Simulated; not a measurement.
`[SiH3]N([SiH3])BCl` + `CC(C)C` → `CC(C)BCl` + `CN([SiH3])[SiH3]` at 298.15 K and 1 bar (formal exchange of groups at a B–N bond).

Isolated molecules relaxed with PBE0-D4/def2-TZVP; ΔE leaves out vibrations. CBS: MP2 limit from def2 TZ/QZ plus the TZ coupled-cluster correction, frozen cores. Each species was taken in one conformer, which may not be the lowest.

```csv
species,CCSD(T)/CBS energy (Eh),H − E (kJ/mol),S (J/(mol·K))
`[SiH3]N([SiH3])BCl`,-1121.76024,212.6,370.0
`CC(C)C`,-158.24397,362.7,292.8
`CC(C)BCl`,-603.58867,301.9,346.2
`CN([SiH3])[SiH3]`,-676.35037,270.4,355.3
```

H − E and S are ideal-gas, rigid-rotor, harmonic terms from PBE0-D4/def2-TZVP, for one conformer and one mirror image of each species. 1 Eh = 2625.50 kJ/mol, R = 8.31446 J/(mol·K).

Q: By hand: ΔE, ΔH, ΔS and ΔG.

A: ΔE = (-603.58867) + (-676.35037) − (-1121.76024) − (-158.24397) = 0.06517 Eh = 171.1 kJ/mol. Δ(H − E) = 301.9 + 270.4 − 212.6 − 362.7 = -3.0, so ΔH = 168.1 kJ/mol. ΔS = 346.2 + 355.3 − 370.0 − 292.8 = 38.7 J/(mol·K). ΔG = 168.1 − 298.15 × (38.7)/1000 = 156.6 kJ/mol.

Q: By hand: the equilibrium constant, and the temperature at which ΔG would vanish if ΔH and ΔS stayed fixed.

A: log₁₀ K = −ΔG/(RT ln 10) = -27.4. ΔG = 0 at ΔH/ΔS = 4344 K, far beyond where these terms or the molecules hold.

ΔH outweighs TΔS. A doubt of 5 kJ/mol in ΔE shifts log₁₀ K by 0.9 here. Other conformers and mirror images would add mixing entropy, several J/(mol·K) or more a flexible species. Modes under 60 cm⁻¹, often nearly free rotors, make the harmonic entropy too high. These are equilibria of isolated gas molecules and say nothing of rates. Largest T1 diagnostic: 0.012 (customary marks: 0.02 for closed shells, 0.045 for open ones).

Wall-clock times of runs on species here (12 to 14 atoms): PBE0-D4/def2-TZVP relaxation (4 runs), 7 to 49 s each; PBE0-D4/def2-TZVP vibrational analysis (4 runs), 83 s to 3.2 min each. They ran on 4 threads of various Arm Neoverse and Intel Xeon processors. The hosts were shared with other jobs. The program was a development build.
